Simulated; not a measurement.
The same path of CH₃BClFO (8 atoms, charge 0, multiplicity 1) was run twice with different band settings. The coordinate that changes most is the dihedral H6–O1–B2–Cl3.

All numbers below come from RKS LDA/def2-SVP.

Relaxed end points:

```xyz
8
Properties=species:S:1:pos:R:3
O 0.296 1.241 1.155
B 0.342 -0.010 0.664
Cl 1.110 -1.231 1.646
C -0.261 -0.389 -0.738
F -0.124 -1.701 -1.070
H -0.143 1.884 0.566
H 0.219 0.253 -1.524
H -1.347 -0.105 -0.754
```

```xyz
8
Properties=species:S:1:pos:R:3
O 0.039 1.428 0.732
B 0.226 0.121 0.486
Cl 1.044 -0.907 1.656
C -0.304 -0.466 -0.863
F -0.075 -1.800 -1.018
H 0.402 1.709 1.595
H 0.162 0.108 -1.706
H -1.401 -0.249 -0.939
```

Common settings: movable images 5; climbing image yes; spring 5.0 eV/Å²; optimiser quadratic models (default); start path IDPP; force threshold 0.05 eV/Å; end points relaxed.

| run | iteration limit |
| --- | --- |
| 1 | 60 |
| 2 | 10 |

Q: What does each run give, and how far can it be trusted?

A: Run 1: converged after 8 iterations, highest image 0.371 eV above the first end. A vibrational analysis at the climbing image gives one clearly imaginary mode, 630i cm⁻¹: a first-order saddle point.
Run 2: converged after 8 iterations, highest image 0.371 eV above the first end. Another band between the same ends (5 images) ends at a top of the same energy, where a vibrational analysis finds 1 clearly imaginary mode.

Wall times: LDA/def2-SVP relaxation (2 runs, 8 atoms), 66 to 76 s each; LDA/def2-SVP vibrational analysis, 79 s; LDA/def2-SVP path search (2 runs, 8 atoms), 1.8 min each. They ran on one thread of Arm Neoverse N1. Launch command: `dft run input.yaml --threads 1 --pin off --max-ram 2048MiB --backend cpu --events-out ev --progress --plain --runs-dir out`. This isn't a like-for-like benchmark. The hosts were shared, and the program was a development build.
